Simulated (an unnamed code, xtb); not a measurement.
Two structures of C2H3AlSn

Structure I is `C=[C]1[AlH][Sn]1`, a singlet and structure II is a singlet given by its coordinates. Both are isolated molecules in the gas phase, relaxed with B3LYP-D3(BJ)/def2-SVP.

I (Å):

```xyz
7

C    -1.4309   -1.1134   -0.0011
C    -0.2107   -1.6585   -0.1712
Al   -0.9434    0.7368    0.6630
Sn   -3.3273   -0.2529    0.2680
H     0.3297   -1.6116   -1.1298
H     0.2969   -2.2313    0.6209
H     0.5608    1.2089    0.8582
```

II (Å):

```xyz
7

C    -0.1807   -1.6638   -0.7382
C    -1.1110   -1.0461    0.0036
Al    0.6393    0.0680   -0.6039
Sn   -1.3610    1.2419    0.7897
H    -0.1752   -2.7048   -1.0764
H    -2.0338   -1.5251    0.3761
H    -0.4409    0.7763    2.2593
```

Close contacts (Å): C1–C2 1.34, C1–Al3 1.92, C2–Al3 2.16, C2–Sn4 2.43, Al3–Sn4 2.71, C1–H5 1.09, C2–H6 1.10, Sn4–H7 1.80.

**Question.** Estimate which is lower in electronic energy at CCSD(T)/def2-SVP + ΔMP2/def2-TZVPP, and by roughly how much.

**Answer.** The CCSD(T)/def2-SVP + ΔMP2/def2-TZVPP calculation puts structure I lower, by 3.6 kcal/mol.

Level by level:

```tsv
level	geometry	E(II) − E(I) (kcal/mol)	departure from the last row (kcal/mol)	job, with rough time for the two
B3LYP-D3(BJ)/def2-SVP	B3LYP-D3(BJ)/def2-SVP	+0.1	−3.5	optimisation, 84 s
HF/def2-SVP	B3LYP-D3(BJ)/def2-SVP	−4.5	−8.0	part of the CCSD(T) run
MP2/def2-SVP	B3LYP-D3(BJ)/def2-SVP	+3.4	−0.2	part of the CCSD(T) run
CCSD(T)/def2-SVP	B3LYP-D3(BJ)/def2-SVP	+1.2	−2.3	single point
CCSD(T)/def2-SVP + ΔMP2/def2-TZVPP	B3LYP-D3(BJ)/def2-SVP	+3.6		single point, 42 s
```

HF/def2-SVP puts the two in the other order. B3LYP-D3(BJ)/def2-SVP finds them nearly level. The largest departure from CCSD(T)/def2-SVP + ΔMP2/def2-TZVPP is that of HF/def2-SVP, 8.0 kcal/mol. Levels run at GFN2-xTB geometries aren't shown. The last row adds to CCSD(T) the change of the MP2 difference between the two basis sets, here +2.3 kcal/mol.

With harmonic frequencies from B3LYP-D3(BJ)/def2-SVP (ideal gas, rigid rotor, one conformer each, 400 K, 1 atm): on the last row, ΔE + ΔZPE = +3.1, ΔH = +3.1, ΔG = +3.4 kcal/mol.

The correlated steps freeze 11 core orbitals; the filled d shell of Sn is correlated, in a basis made for valence electrons. Atoms past krypton carry core potentials in the def2 sets and no spin–orbit term is included. Mirror images aren't counted in ΔG. Run with the unnamed code; the last row on 1 thread of Intel(R) Xeon(R) Platinum 8259CL CPU @ 2.50GHz (Skylake/Cascade Lake) on a shared host.

Timing: 14 timed runs behind this (inputs of 7 atoms), on one thread of Intel Xeon Platinum 8259CL (Skylake/Cascade Lake). The machines were shared with other jobs. The unnamed code was a development build.
